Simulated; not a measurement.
Reactions of C$_{2}$H$_{7}$FHfO$_{2}$Se, SMILES `C[O][Hf]([F])([SeH])[O]C`.

Isolated molecules relaxed with PBE0-D4/def2-TZVP; ΔE leaves out vibrations. CCSD(T)/CBS is the MP2 limit (def2-TZVPP, def2-QZVPP) plus CCSD(T) − MP2 in def2-TZVPP, frozen cores. This one scheme is used for every species. Functionals use def2-TZVPP. def2 core potentials past Kr. For Hf, Se, Sn outer-core shells are correlated without core-valence functions, which leaves a few kJ/mol of doubt a bond. Scalar relativity is left out up to krypton. Each species was taken in one conformer, which may not be the lowest.

| reaction | MP2/CBS(def2) (kJ/mol) | ωB97X-V (kJ/mol) | CCSD(T)/CBS(def2) (kJ/mol) |
| --- | --- | --- | --- |
| `C[O][Hf]([F])([SeH])[O]C` + H₂O → `C[O][Hf]([OH])([SeH])[O]C` + H–F | 46 | 56 | 49 |
| `C[O][Hf]([F])([SeH])[O]C` + `C#CF` → `C[O][Hf]([F])([F])[O]C` + `C#C[SeH]` | -176 | -167 | -169 |
| `C[O][Hf]([F])([SeH])[O]C` + H–F → `C[O][Hf]([F])([F])[O]C` + H₂Se | -57 | -83 | -64 |
| `C[O][Hf]([F])([SeH])[O]C` + `FC1CO1` → `[SeH]C1CO1` + `C[O][Hf]([F])([F])[O]C` | -84 | -78 | -78 |
| `C[O][Hf]([F])([SeH])[O]C` + `FBBCl` → `ClBB[SeH]` + `C[O][Hf]([F])([F])[O]C` | -37 | -40 | -37 |
| `C[O][Hf]([F])([SeH])[O]C` + `N[Si@H](F)S[Si@@H](N)O` → `C[O][Hf]([OH])([SeH])[O]C` + `N[Si@@H](F)S[Si@@H](N)F` | 11 | 15 | 12 |
| `C[O][Hf]([F])([SeH])[O]C` + `O[SiH](F)F` → `O[SiH](F)[SeH]` + `C[O][Hf]([F])([F])[O]C` | 30 | 15 | 28 |
| `C[O][Hf]([F])([SeH])[O]C` + `C=C=CF` → `C=C=C[SeH]` + `C[O][Hf]([F])([F])[O]C` | -134 | -126 | -124 |
| `C[O][Hf]([F])([SeH])[O]C` + `[F][SnH2][SH]` → `[SH][SnH2][SeH]` + `C[O][Hf]([F])([F])[O]C` | -93 | -93 | -91 |

Largest T1 diagnostic: 0.015, for `C[O][Hf]([F])([F])[O]C`.

Wall times of runs on species here (2 to 15 atoms): PBE0-D4/def2-TZVPP single point (20 runs), 0.15 to 19 s each on 2 to 4 threads, plus one NVIDIA H100 GPU for 5 of the runs; PBE0-D4/def2-TZVP vibrational analysis (19 runs), 0.8 s to 3.3 min each on 2 to 4 threads, plus one NVIDIA H100 GPU for 4 of the runs. They ran on various AMD EPYC, Arm Neoverse and Intel Xeon processors (where recorded). Some hosts and some GPUs were shared, so the times are rough. The program was a development build.
